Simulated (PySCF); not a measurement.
## Protonation sites of 1,2,3-trifluorobenzene

Parent: `Fc1cccc(F)c1F` (C6H3F3). Atom numbers as in the mapped SMILES `[F:1][c:2]1[cH:3][cH:4][cH:5][c:6]([F:7])[c:8]1[F:9]`. These are map numbers, not IUPAC locants.

Computed at ωB97X-D3(BJ)/def2-TZVP // PBE0-D3(BJ)/def2-SVP with PySCF (density fitting, grid level 2). Zero-point and thermal terms (298.15 K, 1 bar) come from unscaled PBE0-D3(BJ)/def2-SVP harmonic frequencies, with soft modes damped to free rotors in the entropy.

| site | product | PA / eV | GB / eV | gas share | above best in benzonitrile / eV |
| --- | --- | --- | --- | --- | --- |
| C3 (aromatic carbon) | `FC1=C(F)C(=[F+])CC=C1` | 7.74 | 7.45 | > 99.9 % | 0.000 |
| C4 (aromatic carbon) | `FC1=CCC=C(F)C1=[F+]` | 7.48 | 7.18 | < 0.1 % | 0.240 |
| C8 (aromatic carbon) | `FC1=CC=CC(=[F+])[C@@H]1F` | 7.29 | 6.99 | < 0.1 % | 0.427 |
| C2 (aromatic carbon) | `FC1=CC=C[C@@H](F)C1=[F+]` | 6.92 | 6.62 | < 0.1 % | 0.760 |

PA is −ΔH and GB is −ΔG of B + H⁺ → BH⁺ in the gas phase. Shares are Boltzmann weights among the listed products; an error of 10 kJ/mol changes a ratio about 56-fold. Sites whose products fell apart, merged with another or lost in a GFN2-xTB screen aren't listed. Values in solvent are IEF-PCM free energies relative to the most favourable product.

Among these, C3 (aromatic carbon) wins by 0.27 eV in gas-phase free energy over C4.

In benzonitrile the product from C3 is solvated 2.33 eV more strongly than the parent (electrostatics only).

Measured values (NIST Chemistry WebBook, evaluated or the median of agreeing entries): proton affinity (−ΔH) 724 kJ/mol (computed 746, difference 22); gas-phase basicity (−ΔG) 697 kJ/mol (computed 719, difference 22). These are compared with the most favourable site that keeps the skeleton.

Run with `OMP_NUM_THREADS=1 python redox_run.py task.json out` on 1 thread of Arm Neoverse V2, a shared host. Structures, frequencies and single points: 52 min of wall time.
